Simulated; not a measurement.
Reactions of C3H9N (`CCCN`).

Program: an electronic-structure code. Geometries: PBE0-D4/def2-TZVP. ΔE: electronic, gas phase. CCSD(T)/CBS adds triple-zeta CCSD(T) − MP2 to the extrapolated MP2 energy (def2 sets, frozen cores). This one scheme is used for every species, atoms too. Functionals use def2-TZVPP. B3LYP here is the variant with VWN-RPA as its local correlation; programs differ in this. No spin–orbit coupling; open shells (•) take unrestricted orbitals. Spin–orbit coupling would lower the free atoms: a little for C. Bonds to Zn are less sure, by a few kJ/mol each and by 10 to 20 or more in all where they break to atoms, as the def2 sets lack core-valence functions. Scalar relativity is left out up to krypton. One conformer a species, not always the lowest.

```tsv
reaction	CCSD(T)/CBS(def2) (eV)
`CCCN` → 3 C• + 9 H• + N•	50.85
`CCCN` + H₂O → `NCCO` + CH₄	?
`CCCN` → `CN(C)C`	0.51
`CCCN` + `C#CN` → `C#CNCN` + `CC`	0.11
`CCCN` + `CCCCCCCS` → `CCCCCCCCCCS` + NH₃	?
`CCCN` + `C[NH][AlH2]` → `CC[N](C)[AlH2]` + CH₃NH₂	0.33
`CCCN` → `CC(C)N`	-0.15
`CCCN` + `[NH2][ZnH]` → `C[NH][ZnH]` + `CCN`	?
`CCCN` + `[OH][Al]([OH])[F]` → `C[O][Al]([OH])[F]` + `CCN`	0.64
`CCCN` + `CBO` → `CBOCN` + `CC`	0.32
```

Fill in the missing values. (An estimate is asked.)

The calculation gave: `CCCN` + H₂O → `NCCO` + CH₄: +0.37 eV; `CCCN` + `CCCCCCCS` → `CCCCCCCCCCS` + NH₃: -0.38 eV; `CCCN` + `[NH2][ZnH]` → `C[NH][ZnH]` + `CCN`: +0.51 eV.

Largest T1 diagnostic: 0.016, for `[NH2][ZnH]`.

Wall-clock times of runs on species here (3 to 33 atoms): PBE0-D4/def2-TZVPP single point (22 runs), 0.2 to 8.5 s each on 2 to 11 threads, plus one NVIDIA H100 GPU for 2 of the runs; PBE0-D4/def2-TZVP vibrational analysis (17 runs), 0.8 s to 4.9 min each on 2 to 4 threads. They ran on various AMD EPYC, Arm Neoverse and Intel Xeon processors (where recorded). Some hosts and some GPUs were shared, and the program was a development build.
